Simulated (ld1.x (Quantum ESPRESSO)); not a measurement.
## gallium (Ga): ultrasoft pseudisation with PBE, scalar-relativistic reference atom.

| Quantity | Value |
| --- | --- |
| Element | gallium |
| Generator | ld1.x (Quantum ESPRESSO) 7.5 |
| Type | ultrasoft |
| Functional | PBE |
| Relativity | scalar-relativistic |
| Frozen core | [Ar] |
| Valence charge | 13 |
| Reference configuration | 3d10 4s1 4p0 (charge +2) |
| Partial waves | 4s (bound): rcut 1.00, rcutus 1.40 bohr; 4s channel at 0.05 Ry: rcut 1.00, rcutus 1.40 bohr; 4p (bound, empty): rcut 1.70, rcutus 2.05 bohr; 4p channel at -0.8 Ry: rcut 1.70, rcutus 2.05 bohr; 3d (bound): rcut 1.15, rcutus 1.50 bohr; 3d channel at -2.2 Ry: rcut 1.15, rcutus 1.50 bohr |
| Local potential | all-electron potential smoothed inside 1.50 bohr (lloc = -1) |
| Core correction | none |
| Augmentation charge | built from norm-conserving waves at rcut, not smoothed further |

All-electron outer shells of the reference configuration (PBE, scalar-relativistic, ld1.x):

| shell | level (eV) | outermost node (bohr) | outermost maximum (bohr) |
| --- | --- | --- | --- |
| 3p | -119.20 | 0.24 | 0.56 |
| 3d | -39.36 | – | 0.53 |
| 4s | -26.07 | 0.80 | 1.78 |
| 4p | -17.74 | 0.86 | 2.12 |

(1) Does this generation succeed?

Results:

(1) No. ld1.x (Quantum ESPRESSO) 7.5 stopped with "run_pseudo: Errors in PS-KS equation": the pseudo-atom solver did not find the valence states with the expected number of nodes, which is the usual sign of a ghost state. Before that it printed "Warning: n=1, l=0 expected 0 nodes, found 1".

The calculation behind this lasted 0.79 s of wall time on one thread (processor not recorded).
